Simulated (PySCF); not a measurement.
These 2 structures share the formula C2H3N3. Computed with PBE0-D3(BJ)/def2-SVP geometry optimisation, gas phase in PySCF. Energies are electronic, without zero-point or thermal terms, for one conformer each. No frequencies were run at this level. Point groups hold within 0.08 Å.

Question: Order them by energy at this level, lowest first, and give relative energies in kJ/mol.
A. `c1nn[nH]c1`
B. `c1nc[nH]n1`

Answer: B (0.0), A (74.1).

```
    SMILES      E (Eh)  E rel (kJ/mol)  dipole (D)  point group       A, B, C (MHz)
c1nc[nH]n1  -241.80870             0.0        2.97           Cs   10382, 9955, 5082
c1c[nH]nn1  -241.78047            74.1        4.46           Cs  10156, 10002, 5039
```

Question: As an exercise, what shares would exp(−E/RT) give at 2000 K from these electronic energies alone (no entropy, no degeneracies)?

Answer: RT = 16.629 kJ/mol: c1nc[nH]n1 98.9 %, c1c[nH]nn1 1.1 %.

***

Isomers of C5H11InN2. Computed, not measured: PySCF, PBE0-D3(BJ)/def2-SVP geometry optimisation, gas phase, def2 core potentials past Kr. One conformer each; no zero-point energy, no entropy. No frequencies were run at this level. Point groups hold within 0.08 Å.

Question: Rank from lowest to highest electronic energy at this level (kcal/mol).
A. InMe2(nacnacH), `[CH3][In]1([CH3])[NH]C=CC=[NH]->1`
B. In(IMe)H3, `[H][In]([H])([H])<-[c-]1n(C)cc[n+]1C`

Answer: A (0.0), B (40.9).

```tsv
SMILES	E (Eh)	E rel (kcal/mol)	dipole (D)	point group	A, B, C (MHz)
[CH3][In]1([CH3])[NH]C=CC=[NH]->1	-496.23029	0.0	1.32	near C2v	2011, 937.4, 935.5
[H][In]([H])([H])<-[c-]1n(C)cc[n+]1C	-496.16514	40.9	7.90	–	2024, 785.5, 575.7
```

Cost: 4 timed runs behind this (PBE0-D3(BJ)/def2-SVP geometry optimisation; inputs of 8 to 19 atoms) took 18 s to 3.8 min of wall time each, on one thread of Arm Neoverse V1 or Arm Neoverse V2. The hosts were shared, so the times are rough.
